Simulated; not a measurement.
Reactions of `[CH3][AlH][S]C`.

Calculated with an electronic-structure code (gas phase, PBE0-D4/def2-TZVP geometries, no zero-point term in ΔE). CCSD(T)/CBS adds triple-zeta CCSD(T) − MP2 to the extrapolated MP2 energy (def2 sets, frozen cores). This one scheme is used for every species, atoms too. DFT in def2-TZVPP. B3LYP here is the variant with VWN-RPA as its local correlation; programs differ in this. Open shells (•) are unrestricted, without spin–orbit coupling. Elements past krypton have def2 core potentials. Bonds to In are less sure, by a few kJ/mol each and by 10 to 20 or more in all where they break to atoms, as the def2 sets lack core-valence functions. One conformer a species, not always the lowest. Close contacts that the SMILES don't draw, and that count in the energies: S···Al 2.50 Å in `[CH3][AlH][CH2]S`.

```
                                                             reaction  PBE-D4 (kcal/mol)  B3LYP-D4 (kcal/mol)  CCSD(T)/CBS(def2) (kcal/mol)
             `[CH3][AlH][S]C` + `N=CCO` → `COCC=N` + `[CH3][AlH][SH]`               10.4                  8.6                           9.2
         `[CH3][AlH][S]C` + `[SiH3]S` → `[CH3][AlH][S][SiH3]` + CH₃SH               -3.2                 -3.5                          -3.8
                  `[CH3][AlH][S]C` → `C[S][AlH2]` + `[CH2]` (triplet)              116.2                112.7                         114.7
`[CH3][AlH][S]C` + `C=C(C)[SiH3]` → `C=[C](C)[AlH][CH3]` + `CS[SiH3]`               12.8                 13.0                          13.3
   `[CH3][AlH][S]C` + `C=C[O][InH2]` → `C[S][AlH][O][InH2]` + propene              -34.9                -39.0                         -41.4
                                `[CH3][AlH][S]C` → `[CH3][AlH][CH2]S`               21.6                 23.5                          23.1
                        `[CH3][AlH][S]C` + H• → `[CH3][Al][S]C`• + H₂              -23.9                -24.5                         -21.8
```

Largest T1 diagnostic: 0.017, for `C=C[O][InH2]`.

Wall-clock times of runs on species here (2 to 14 atoms): PBE0-D4/def2-TZVPP single point (18 runs), 0.05 to 5.5 s each on 2 to 4 threads; B3LYP-D4/def2-TZVPP single point (18 runs), 0.1 to 8 s each on 2 to 4 threads; PBE0-D4/def2-TZVP relaxation (18 runs), 0.15 s to 3.1 min each on 2 to 4 threads, plus one NVIDIA H100 GPU for one of the runs; PBE0-D4/def2-TZVP vibrational analysis (15 runs), 0.15 s to 4.1 min each on 2 to 4 threads, plus one NVIDIA H100 GPU for one of the runs. They ran on various AMD EPYC, Arm Neoverse and Intel Xeon processors (where recorded). Some hosts and some GPUs were shared with other jobs. The program was a development build.
